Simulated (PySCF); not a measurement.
Choosing a molecule for a target property.

Each SMILES stands for a single optimised conformer of the isolated species, non-relativistic unless stated; the electronic structure was computed with PySCF and density fitting.

Dipoles, sizes and rotational constants follow the conformer. The torsions of the flexible species, by atom-mapped SMILES:
- `[NH2:1][Si:2]([OH:3])([OH:4])[PH2:5]`: H–N1–Si2–O3 -159°, H–N1–Si2–O3 57°, H–O3–Si2–N1 55°, H–O4–Si2–N1 143°, H–P5–Si2–N1 -85°, H–P5–Si2–N1 -179°
- `[F:1][P:2]([F:3])[PH2:4]`: H–P4–P2–F1 175°, H–P4–P2–F1 83°
- `[SiH3:1][CH2:2][SiH2:3][O:4][SiH3:5]`: Si1–C2–Si3–O4 176°, C2–Si3–O4–Si5 174°
- `[CH3:1][SiH2:2][SiH2:3][O:4][SiH3:5]`: C1–Si2–Si3–O4 -179°, Si2–Si3–O4–Si5 -50°
- `[CH2:1]=[CH:2][CH2:3][CH2:4][C:5]#[O+:6]`: C1–C2–C3–C4 114°, C2–C3–C4–C5 -179°
- `[CH3:1][CH2:2][CH2:3][C:4]#[O+:5]`: C1–C2–C3–C4 180°

(1) Wanted: smallest rotational constant below 0.8 GHz (PBE0-D3(BJ)/def2-SVP) and static isotropic polarisability above 80 au (PBE0/def2-SVPD), at PBE0-D3(BJ)/def2-SVP geometries. Which candidate meets both?
A. `N[Si](O)(O)P`
B. `FP(F)P`
C. `[SiH3]C[SiH2]O[SiH3]`
D. `C=CCCC#[O+]`
E. `C[SiH2][SiH2]O[SiH3]`

(2) Wanted: electronic spatial extent ⟨r²⟩ about the centre of nuclear charge between 1000 bohr² and 1500 bohr² (PBE0/def2-SVPD) and dipole moment below 1.3 D (PBE0/def2-SVPD), at PBE0-D3(BJ)/def2-SVP geometries. Which candidate meets both?
A. `[SiH2](O[SiH3])C[SiH3]`
B. `N[Si](O)(O)P`
C. `FP(F)P`
D. `O([SiH2][SiH2]C)[SiH3]`

(3) Wanted: HOMO energy between -13 eV and -7.5 eV (PBE0/def2-SVPD) and HOMO–LUMO gap above 7.2 eV (PBE0/def2-SVPD), at PBE0-D3(BJ)/def2-SVP geometries. Which candidate meets both?
A. `CCCC#[O+]`
B. `[SiH3]C[SiH2]O[SiH3]`
C. `C[SiH2][SiH2]O[SiH3]`
D. `C=CCCC#[O+]`
E. `N[Si](O)(O)P`

Results:

(1) C. Computed values:
```
             species  smallest rotational constant  static isotropic polarisability
[SiH3]C[SiH2]O[SiH3]                     0.711 GHz                          97.7 au
C[SiH2][SiH2]O[SiH3]                     0.863 GHz                         100.3 au
         C=CCCC#[O+]                     1.388 GHz                          62.1 au
        N[Si](O)(O)P                     2.077 GHz                          69.1 au
              FP(F)P                     2.609 GHz                          55.3 au
```

(2) D. Computed values:
```csv
species,electronic spatial extent ⟨r²⟩ about the centre of nuclear charge,dipole moment
FP(F)P,464 bohr²,2.00 D
N[Si](O)(O)P,702 bohr²,1.55 D
O([SiH2][SiH2]C)[SiH3],1376 bohr²,1.12 D
[SiH2](O[SiH3])C[SiH3],1605 bohr²,0.50 D
```

(3) B. Computed values:
```
             species  HOMO energy  HOMO–LUMO gap
           CCCC#[O+]    -14.69 eV        6.88 eV
         C=CCCC#[O+]    -12.04 eV        4.29 eV
[SiH3]C[SiH2]O[SiH3]     -8.55 eV        8.38 eV
C[SiH2][SiH2]O[SiH3]     -7.65 eV        7.06 eV
        N[Si](O)(O)P     -7.34 eV        7.27 eV
```

Wall times with 6 to 15 atoms in the input: TDDFT PBE0/def2-SVPD (6 runs), 5.8 s to 2.2 min each; PBE0-D3(BJ)/def2-SVP geometry optimisation (5 runs), 13 s to 2.8 min each. They ran on one thread of Arm Neoverse V1 or Arm Neoverse V2 (where recorded). The times give a sense of scale, and aren't a controlled comparison. Some hosts were shared with other jobs, which can slow a run.
